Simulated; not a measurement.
Reactions of C2H4ClGa (`C=[CH][GaH][Cl]`).

Computed with an electronic-structure code on PBE0-D4/def2-TZVP structures; ΔE is electronic, products minus reactants. CCSD(T)/CBS is the MP2 limit (def2-TZVPP, def2-QZVPP) plus CCSD(T) − MP2 in def2-TZVPP, frozen cores. This one scheme is used for every species. DFT in def2-TZVPP. B3LYP here is the variant with VWN-RPA as its local correlation; programs differ in this. Elements past krypton have def2 core potentials. For Br, Ga, Ge, I, Se outer-core shells are correlated without core-valence functions, which leaves a few kJ/mol of doubt a bond. Scalar relativity is left out up to krypton. One conformer a species, not always the lowest.

| reaction | CCSD(T)/CBS(def2) (kJ/mol) |
| --- | --- |
| `C=[CH][GaH][Cl]` + `F[Si](F)(F)[SeH]` → `C=C[Se][Si](F)(F)F` + `[Cl][GaH2]` | ? |
| `C=[CH][GaH][Cl]` + `BrCI` → `[Cl][GaH][Br]` + `C=CCI` | ? |
| `C=[CH][GaH][Cl]` + HBr → `[Cl][GaH][Br]` + ethylene | -125 |
| `C=[CH][GaH][Cl]` + `[OH][GeH2][SiH](O)F` → `[F][GaH][Cl]` + `C=C[SiH](O)[GeH2][OH]` | 54 |
| `C=[CH][GaH][Cl]` + H₂S → `[SH][GaH][Cl]` + ethylene | -91 |
| `C=[CH][GaH][Cl]` + `N#C[Si](F)(F)Cl` → `N#[C][GaH][Cl]` + `C=C[Si](F)(F)Cl` | ? |
| `C=[CH][GaH][Cl]` + `C[SiH3]` → `[SiH3][CH2][GaH][Cl]` + ethylene | -5 |
| `C=[CH][GaH][Cl]` + `C[SiH2]N` → `C=CN[SiH2]C` + `[Cl][GaH2]` | 45 |
| `C=[CH][GaH][Cl]` + `B[SiH2]F` → `C=[CH][GaH][F]` + `B[SiH2]Cl` | 66 |
| `C=[CH][GaH][Cl]` + `O[B]([GeH3])CCl` → `C=[CH][GaH][GeH3]` + `OB(Cl)CCl` | -17 |

Q: Fill in the missing values. (Best estimate.)

A: Computed: `C=[CH][GaH][Cl]` + `F[Si](F)(F)[SeH]` → `C=C[Se][Si](F)(F)F` + `[Cl][GaH2]`: +46.9 kJ/mol; `C=[CH][GaH][Cl]` + `BrCI` → `[Cl][GaH][Br]` + `C=CCI`: -170.8 kJ/mol; `C=[CH][GaH][Cl]` + `N#C[Si](F)(F)Cl` → `N#[C][GaH][Cl]` + `C=C[Si](F)(F)Cl`: -25.7 kJ/mol.

Largest T1 diagnostic: 0.014, for `C=[CH][GaH][F]`.

Wall times of runs on species here (2 to 14 atoms): PBE0-D4/def2-TZVPP single point (27 runs), 0.25 to 5.5 s each on 2 to 4 threads, plus one NVIDIA H100 GPU for 3 of the runs; PBE0-D4/def2-TZVP vibrational analysis (22 runs), 2.9 s to 4.6 min each on 2 to 4 threads. They ran on various AMD EPYC, Arm Neoverse and Intel Xeon processors (where recorded). Some hosts and some GPUs were shared with other jobs. The program was a development build.
